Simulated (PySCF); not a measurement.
Ga(Me)2(Cl) (C2H6ClGa), SMILES [CH3][Ga]([CH3])[Cl]. Heavy atoms are numbered as in [Ga:1]([CH3:2])([CH3:6])[Cl:10]. Hydrogens are named by the atom that carries them.

Geometry: B3LYP-D3(BJ)/def2-SVP. The isomer is the one that the SMILES or the coordinates give; other isomers of the formula were not compared.

These are PBE0/def2-TZVP (PySCF) values and carry that method's errors.

ESP charges are fitted to the potential on shells at 1.4 to 2.0 van der Waals radii. Atomic charges (e), one atom of each kind:

| atom | IAO | ESP fit | meta-Löwdin | Mulliken | Löwdin |
|---|---|---|---|---|---|
| Ga1 | 0.87 | 0.84 | 0.69 | 0.56 | 0.09 |
| C2 (CH3) | -0.75 | -0.73 | -0.58 | -0.56 | -0.51 |
| H on C2 | 0.17 | 0.17 | 0.14 | 0.16 | 0.14 |
| Cl10 | -0.36 | -0.39 | -0.35 | -0.35 | 0.11 |
